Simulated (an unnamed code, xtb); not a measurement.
One start, two levels: [ZnCl2]+ (intended: bonds Zn1–Cl2, Zn1–Cl3), all coordinates scaled by 0.88.

```xyz
3

Zn     0.0000     0.0000     0.0000
Cl    -0.7821     0.2011    -1.6993
Cl     0.7821    -0.2011     1.6993
```
Charge +1, spin multiplicity 2.

With GFN2-xTB (xtb) the first stationary point (minimum) lies 24.1 kcal/mol below the start; the intended bonds are there; point group D∞h.

Problem. What does r2SCAN/def2-TZVP, unrestricted (unnamed code) give from the same start?

Solution. The same connectivity: the first stationary point (minimum) lies 22.5 kcal/mol below the start; the intended bonds are there; point group D∞h.
Distances (Å): Zn1–Cl2 2.104, Zn1–Cl3 2.104; angles (°): Cl2–Zn1–Cl3 180.0. The multiplicity was held at 2; other spin states were not compared, and one may lie lower.
GFN2-xTB: This xTB method has no spin polarisation; the multiplicity only sets the occupations.
r2SCAN: <S²> = 0.76. Bonds are judged by distance (1.2 times the sum of covalent radii, 1.32 for bridging hydrogen, 1.5 where pieces are held stiffly; atoms across a flat four-ring of two O, N, S or halogen bridges, and doubly bridged s-block atoms, are not joined).
